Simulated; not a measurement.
`CO[CH2][GaH][ZnH]` + `OC(F)F` → `FC(F)[O][ZnH]` + `CO[CH2][GaH2]`  (cleavage of the Zn–Ga bond)

Isolated molecules relaxed with PBE0-D4/def2-TZVP; ΔE leaves out vibrations. CCSD(T)/CBS adds triple-zeta CCSD(T) − MP2 to the extrapolated MP2 energy (def2 sets, frozen cores). Functionals use def2-TZVPP. HSE06 is defined as in plane-wave codes. For Ga outer-core shells are correlated without core-valence functions, which leaves a few kJ/mol of doubt a bond. Scalar relativity is left out up to krypton. One conformer a species, not always the lowest.

Question: Is it downhill or uphill in electronic energy at CCSD(T)/CBS, and by how much? (Best estimate.)

Answer: Computed: Downhill: ΔE = -31.0 kJ/mol.

Question: What do these levels give: BLYP-D4, BHLYP-D4, PBE, HSE06, CCSD(T)/def2-SVP, HF/CBS(def2)? (Best estimate.)

Answer: Computed: BLYP-D4 -25.8, BHLYP-D4 -30.9, PBE -17.0, HSE06 -19.7, CCSD(T)/def2-SVP -43.1, HF/CBS(def2) -50.4 kJ/mol.

Largest T1 diagnostic among the species: 0.015.

From BLYP to BHLYP (50 % exact exchange), in def2-TZVPP and without D4, ΔE moves by −6.7 kJ/mol. At CCSD(T), def2-SVP lies −12.0 kJ/mol from the extrapolated value and def2-TZVPP −4.7 kJ/mol. In def2-TZVPP, CCSD(T) changes the Hartree–Fock value by +9.7 kJ/mol (the triples alone add +1.4 kJ/mol) and MP2 by +5.4 kJ/mol.

Wall-clock times of runs on species here (6 to 12 atoms): BLYP-D4/def2-TZVPP single point (4 runs), 1.3 to 2.9 s each on 2 to 4 threads, plus one NVIDIA H100 GPU for one of the runs; PBE0-D4/def2-TZVP vibrational analysis (3 runs), 39 s to 2.5 min each on 2 to 4 threads. They ran on various AMD EPYC and Arm Neoverse processors (where recorded). Some hosts and some GPUs were shared, so the times are rough. The program was a development build.
